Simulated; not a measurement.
Spin polarisation of the 6p5 shell in neutral astatine. Start: [Hg] 6p(up 2.5, down 2.5); electrons of 6p are moved from spin down to spin up, other shells keep equal spins. All-electron calculation, scalar-relativistic Kohn-Sham, r2SCAN, spin-polarised, spherical densities, finite nucleus; meta-GGA in the generalised Kohn-Sham scheme; Fermi nuclear charge, rms radius of each element as measured or else 0.836 A^(1/3) + 0.57 fm. Program: a radial shooting solver on a logarithmic mesh with Libxc functionals.

[
 {"moment (Bohr magnetons)": "0", "E - E(0) (eV)": "0.000", "e(6p up) (eV)": "-6.933", "e(6p down) (eV)": "-6.933", "6s down minus up (eV)": "0.000"},
 {"moment (Bohr magnetons)": "0.25", "E - E(0) (eV)": "-0.012", "e(6p up) (eV)": "-7.027", "e(6p down) (eV)": "-6.834", "6s down minus up (eV)": "0.182"},
 {"moment (Bohr magnetons)": "0.5", "E - E(0) (eV)": "-0.048", "e(6p up) (eV)": "-7.117", "e(6p down) (eV)": "-6.731", "6s down minus up (eV)": "0.365"},
 {"moment (Bohr magnetons)": "0.75", "E - E(0) (eV)": "-0.109", "e(6p up) (eV)": "-7.204", "e(6p down) (eV)": "-6.624", "6s down minus up (eV)": "0.548"},
 {"moment (Bohr magnetons)": "1", "E - E(0) (eV)": "-0.193", "e(6p up) (eV)": "-7.287", "e(6p down) (eV)": "-6.511", "6s down minus up (eV)": "0.732"}
]

At moment 1 the spin-polarisation energy is -0.193 eV and the 6p exchange splitting 0.776 eV, that is 0.776 eV per Bohr magneton; E = -I m^2/4 would give I = 0.773 eV.

Cost: 5 timed runs behind this took 0.31 to 0.32 s of wall time each (median 0.31 s), on one thread (processor not recorded).
